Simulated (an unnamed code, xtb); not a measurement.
GFN2-xTB against B3LYP (VWN5)-D3(BJ) for C2H8Ga2 (SMILES [CH3][GaH][CH2][GaH2]), multiplicity 1. Each level is taken at its own relaxed geometries (xtb for GFN2-xTB; the unnamed code for the rest; where no basis is named, def2-TZVP; DFT functionals carry a dispersion term only where D3 is named).

The structure compared is the lowest at B3LYP (VWN5)-D3(BJ) among those that both levels reach and that pass the checks made (modes over 15 cm⁻¹, clear bonding, no singlet with degenerate open orbitals and, where defined, T1 under 0.022 for singlets or 0.03 for open shells and <S²> within 0.1 of the pure value). Its geometry at B3LYP (VWN5)-D3(BJ):

```xyz
12

C      0.0432     2.2031    -0.3161
Ga    -0.8488     0.4540    -0.5884
C      0.2067    -1.2212    -0.5565
Ga     0.4448    -1.9829     1.2415
H      1.1218     2.0992    -0.1974
H     -0.1552     2.8673    -1.1605
H     -0.3603     2.6914     0.5750
H     -2.4108     0.3714    -0.8003
H     -0.3001    -1.9577    -1.1827
H      1.1963    -0.9860    -0.9558
H      1.6395    -1.4947     2.1447
H     -0.5771    -3.0439     1.7964
```
Charge 0, spin multiplicity 1.

```
quantity                               GFN2-xTB  B3LYP (VWN5)-D3(BJ)  GFN2-xTB − B3LYP (VWN5)-D3(BJ)
-------------------------------------  --------  -------------------  ------------------------------
mean C–Ga bond (Å)                        2.028                1.977                          +0.052
mean C–H bond (Å)                         1.097                1.092                          +0.005
mean Ga–H bond (Å)                        1.590                1.576                          +0.014
highest mode (cm⁻¹)                        2935                 3115                            -180
harmonic zero-point energy (kcal/mol)     45.81                50.75                           -4.94
```

The ab initio and DFT runs are restricted. Only some starts were tried; other isomers or loose complexes may lie lower. Modes are matched by rank, not by symmetry. 

B3LYP (VWN5)-D3(BJ) is itself an approximate functional, so these are differences between two approximations. Differences are taken before rounding.
Bonds are judged by distance (1.2 times the sum of covalent radii, 1.32 for bridging hydrogen, 1.5 where pieces are held stiffly; atoms across a flat four-ring of two O, N, S or halogen bridges, and doubly bridged s-block atoms, are not joined).
